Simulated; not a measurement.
Values are calculated unless marked as measured or tabulated.
Question: U III, 90 electrons, occupied as [Rn] 5f4. Code: a radial shooting solver on a logarithmic mesh with Libxc functionals. Model: scalar-relativistic Kohn-Sham, exchange-only PBE, spin-unpolarised, spherical densities, point nucleus. Some entries of the table are withheld. Estimate them.

orbital  occ.  eigenvalue (hartree)  r(max) (bohr)
1s          2             -4267.358            (1)
2s          2             -798.1180        0.04826
2p          6             -662.6269        0.04127
3s          2                   (2)         0.1366
3p          6             -164.1155         0.1395
3d         10             -131.6310         0.1140
4s          2             -51.59851         0.3043
4p          6             -39.32815         0.3254
4d         10             -27.01877         0.3285
4f         14             -13.96899         0.2855
5s          2             -11.67904         0.6329
5p          6              -7.89296         0.7038
5d         10              -3.92372         0.7971
6s          2              -2.09529          1.356
6p          6                   (3)          1.630
7s          0              -0.50981          3.336
6d          0              -0.45439          2.412
5f          4              -0.45237          1.078
7p          0              -0.34889          4.265

Answer: 
(1) 1s r(max) (bohr): 0.008112
(2) 3s eigenvalue (hartree): -201.7044
(3) 6p eigenvalue (hartree): -1.21222

The run behind this took 0.27 s (wall time) on one thread (processor not recorded).
